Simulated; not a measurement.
The beryllium ion Be3+, configuration 2p1 (not the ground configuration).

Calculated with a radial shooting solver on a logarithmic mesh with Libxc functionals: scalar-relativistic Kohn-Sham, LDA (Slater exchange, Perdew-Wang correlation), spin-polarised, spherical densities, finite nucleus; open shells are filled with parallel spins first; Fermi nuclear charge, rms radius 2.519 fm.

Energy parts (eV):
| part | energy |
|---|---|
| total | -53.668 |
| kinetic | 53.304 |
| electron-nucleus | -107.728 |
| Hartree | 9.784 |
| exchange-correlation | -9.028 |

Orbitals (lengths in bohr, moments of r in powers of bohr; <r^-3> diverges for s and p1/2):
orbital  occ.  eigenvalue (eV)  <r^-3>  <r^4>  <r^2>
2p up       1         -46.7693   2.585  6.868  1.916

The highest occupied level is 2p up at -46.769 eV. The density falls to 0.001 e/bohr^3 at r = 2.50 bohr. Summed over all electrons, <r^2> = 1.916 bohr^2, which gives a Langevin (diamagnetic) susceptibility term of -1.52 x 10^-6 cm^3/mol. The electron density at the nucleus is 7.688e-12 e/bohr^3 (large components only).

Timing: the calculation behind this took 0.02 s of wall time on one thread (processor not recorded).
